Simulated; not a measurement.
The numbers below are computed, except where a source is named.
Species: Tm+. Configuration: [Xe] 4f13 5d1 (not the ground configuration).

Level of theory: non-relativistic Kohn-Sham, SCAN, spin-polarised, spherical densities, point nucleus; open shells are filled with parallel spins first (spin-orbit coupling, left out, can overturn this in heavy ions); meta-GGA in the generalised Kohn-Sham scheme; relativity is left out, which matters for an element this heavy (a radial shooting solver on a logarithmic mesh with Libxc functionals).

Energy parts (eV):
total: -352243.77
kinetic: 352145.05
electron-nucleus: -838093.92
Hartree: 141156.26
exchange-correlation: -7451.16

Orbitals (lengths in bohr, moments of r in powers of bohr; r(90%) holds 90 % of the orbital's charge):
| orbital | occ. | eigenvalue (eV) | <r^2> | <r> | <1/r> | r(90%) |
|---|---|---|---|---|---|---|
| 1s down | 1 | -55154.60 | 0.0006452 | 0.02197 | 68.45 | 0.0390 |
| 1s up | 1 | -55154.60 | 0.0006452 | 0.02197 | 68.45 | 0.0390 |
| 2s up | 1 | -8941.566 | 0.01016 | 0.09309 | 16.01 | 0.143 |
| 2s down | 1 | -8941.515 | 0.01016 | 0.09309 | 16.01 | 0.143 |
| 2p up | 3 | -8536.372 | 0.007541 | 0.07888 | 16.02 | 0.127 |
| 2p down | 3 | -8536.337 | 0.007541 | 0.07888 | 16.02 | 0.127 |
| 3s up | 1 | -2005.943 | 0.06454 | 0.2380 | 6.110 | 0.347 |
| 3s down | 1 | -2005.315 | 0.06452 | 0.2379 | 6.111 | 0.347 |
| 3p up | 3 | -1820.427 | 0.06014 | 0.2281 | 6.043 | 0.340 |
| 3p down | 3 | -1819.844 | 0.06011 | 0.2280 | 6.044 | 0.340 |
| 3d up | 5 | -1476.312 | 0.04746 | 0.2013 | 5.947 | 0.312 |
| 3d down | 5 | -1475.855 | 0.04743 | 0.2013 | 5.948 | 0.312 |
| 4s up | 1 | -391.1577 | 0.3232 | 0.5354 | 2.607 | 0.768 |
| 4s down | 1 | -390.0399 | 0.3234 | 0.5355 | 2.606 | 0.768 |
| 4p up | 3 | -315.6310 | 0.3395 | 0.5465 | 2.508 | 0.794 |
| 4p down | 3 | -314.5008 | 0.3397 | 0.5467 | 2.507 | 0.794 |
| 4d up | 5 | -180.3944 | 0.3826 | 0.5743 | 2.299 | 0.863 |
| 4d down | 5 | -179.2382 | 0.3831 | 0.5746 | 2.297 | 0.863 |
| 5s up | 1 | -50.1366 | 2.033 | 1.342 | 0.9741 | 1.95 |
| 5s down | 1 | -49.8008 | 2.037 | 1.344 | 0.9712 | 1.95 |
| 5p up | 3 | -30.6375 | 2.697 | 1.536 | 0.8447 | 2.28 |
| 5p down | 3 | -30.1968 | 2.668 | 1.529 | 0.8468 | 2.26 |
| 4f up | 7 | -12.1177 | 0.7888 | 0.7641 | 1.745 | 1.32 |
| 4f down | 6 | -10.9544 | 0.7920 | 0.7657 | 1.742 | 1.33 |
| 5d up | 1 | -5.9129 | 10.12 | 2.867 | 0.4622 | 4.72 |

The highest occupied level is 5d up at -5.913 eV. The spin density at the nucleus is -0.081 e/bohr^3 (1s -0.002, 2s -0.131, 3s -1.259, 4s 0.536, 5s 0.776). Spin moment in Bohr magnetons: 2. Virial ratio -V/T = 2.00028. The electron density at the nucleus is 2.345e+05 e/bohr^3. Summed over all electrons, <r^2> = 48.10 bohr^2, which gives a Langevin (diamagnetic) susceptibility term of -38.1 x 10^-6 cm^3/mol. The density falls to 0.001 e/bohr^3 at r = 3.92 bohr.

Empty levels of this run are not shown, since the potential may be unsettled where no density lies.

The run behind this took 0.26 s of wall time on one thread (processor not recorded).
